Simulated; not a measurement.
Reaction (ligand exchange at the Si–O bond): `O[Si](Cl)(Cl)O[SiH3]` + `CC1N[SiH2]1` → `CC1[SiH2]N1[SiH3]` + `O[Si](O)(Cl)Cl`

Program: an electronic-structure code. Geometries: PBE0-D4/def2-TZVP. ΔE: electronic, gas phase. CCSD(T)/CBS is the MP2 limit (def2-TZVPP, def2-QZVPP) plus CCSD(T) − MP2 in def2-TZVPP, frozen cores. One conformer a species, not always the lowest.

| species | SCS-MP2/def2-TZVPP energy (Eh) |
| --- | --- |
| `O[Si](Cl)(Cl)O[SiH3]` | -1650.38591 |
| `CC1N[SiH2]1` | -423.89817 |
| `CC1[SiH2]N1[SiH3]` | -714.16432 |
| `O[Si](O)(Cl)Cl` | -1360.10526 |

Problem. Work out ΔE.

Solution. ΔE = (-714.16432) + (-1360.10526) − (-1650.38591) − (-423.89817) = 0.01450 Eh = +38.1 kJ/mol. CCSD(T)/CBS gives +38.3 kJ/mol.

Largest T1 diagnostic among the species: 0.012.

In def2-TZVPP, CCSD(T) changes the Hartree–Fock value by −8.6 kJ/mol (the triples alone add −1.4 kJ/mol) and MP2 changes it by −11.4 kJ/mol.

Wall-clock times of runs on species here: CCSD(T)/def2-TZVPP single point (4 runs), 8.5 s to 11 min each. They ran on 2 to 4 threads of various AMD EPYC and Arm Neoverse processors, plus one NVIDIA H100 GPU for one of the runs. Shared hosts and GPUs; development build.
